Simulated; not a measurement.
C3H8OSi2, SMILES [SiH2]1[Si@@H](C=C1)OC.

Geometry optimised at B3LYP-D3(BJ)/def2-SVP. The structure was generated by enumeration; whether it is a known compound was not checked. Other conformers were not sampled.

Two levels are set side by side: PBE/def2-SVPD and PBE0/def2-SVPD. Energy differences of separate SCF runs at the same geometry; the states with an electron removed or added have multiplicity 2 and 2. Differences are taken from unrounded values.

```
quantity                           PBE0   PBE  PBE minus PBE0
---------------------------------  ----  ----  --------------
vertical ionisation energy (eV)    9.30  8.94           -0.36
vertical singlet–triplet gap (eV)  4.10  4.19            0.09
```
